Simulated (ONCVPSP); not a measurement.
**Pseudopotential generation for U (Z = 92): ONCV, PBE, scalar-relativistic.**

ONCVPSP 4.0.1 input, shortened (lines: element, Z, core and valence counts, functional; n l f; lmax; l rc ep ncon nbas qcut; lloc lpopt rc5 dvloc0; l nproj debl; icmod fcfact rcfact), PBE, scalar-relativistic:

```
  U 92.00   13    3        4      upf
    1    0    2.00
    2    0    2.00
    2    1    6.00
    3    0    2.00
    3    1    6.00
    3    2   10.00
    4    0    2.00
    4    1    6.00
    4    2   10.00
    4    3   14.00
    5    0    2.00
    5    1    6.00
    5    2   10.00
    5    3    3.00
    6    0    2.00
    6    1    6.00
    3
    0    1.95    0.00    3    5    5.40
    1    2.50    0.00    4    8    6.20
    2    2.70    0.07    5    8    3.60
    3    1.80    0.00    4    8    9.00
    4    5    1.65    4.00
    0    2    2.90
    1    2    2.80
    2    2    2.50
    3    1    1.20
    0    0.00    0.00
```

All-electron outer shells of the reference configuration (PBE, scalar-relativistic, ld1.x):

```tsv
shell	level (eV)	outermost node (bohr)	outermost maximum (bohr)
6p	-45.51	0.89	1.61
5f	-25.72	0.44	1.05
```

Does this generation succeed?

No. ONCVPSP 4.0.1 stopped with "test_data: must have ncon+3 <= nbas <= ncon+5, l= 0": the input breaks a rule of the program on the basis size: nbas must lie between ncon + 3 and ncon + 5.

Run time: the ONCVPSP run behind this lasted 0.01 s of wall time on one thread (processor not recorded). Command: `oncvpsp.x < U.dat > U.out`.
